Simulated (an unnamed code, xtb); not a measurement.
One start, two levels: PbF3, start shape: T-shaped.

```xyz
4

Pb     0.0269    -0.3744     0.3436
F      0.6560     0.9592     1.7473
F     -0.6023    -1.7079    -1.0600
F     -0.0806     1.1232    -1.0310
```
Charge 0, spin multiplicity 2.

With GFN2-xTB as run in xtb the first stationary point (minimum) lies 11.3 kcal/mol below the start; the intended bonds are there, in a shape that is pyramidal, angles summing to 318°; point group C3v.

Task: What does B3LYP (VWN5)-D3(BJ)/def2-TZVP with def2 ECPs, unrestricted as run in the unnamed code give from the same start?

Result: The same connectivity: the first stationary point (first-order saddle, 98i cm⁻¹; D3h, trigonal planar) lies 6.53 kcal/mol below the start; after following the imaginary mode down by a further 4.52 kcal/mol, the intended bonds are there, in a shape that is pyramidal, angles summing to 324°; point group C3v.
Bond lengths (Å): Pb1–F2 2.054, Pb1–F3 2.054, Pb1–F4 2.054; angles (°): F2–Pb1–F3 108.1, F2–Pb1–F4 108.0, F3–Pb1–F4 108.0. Spin–orbit coupling is left out, which matters for heavy atoms.
GFN2-xTB: The run left the plane of its flat start without a push: numerical noise or an electronic solution of lower symmetry broke it.
GFN2-xTB: This xTB method has no spin polarisation; the multiplicity only sets the occupations.
B3LYP (VWN5)-D3(BJ): <S²> = 0.76. Bonds are judged by distance (1.2 times the sum of covalent radii, 1.32 for bridging hydrogen, 1.5 where pieces are held stiffly; atoms across a flat four-ring of two O, N, S or halogen bridges, and doubly bridged s-block atoms, are not joined).
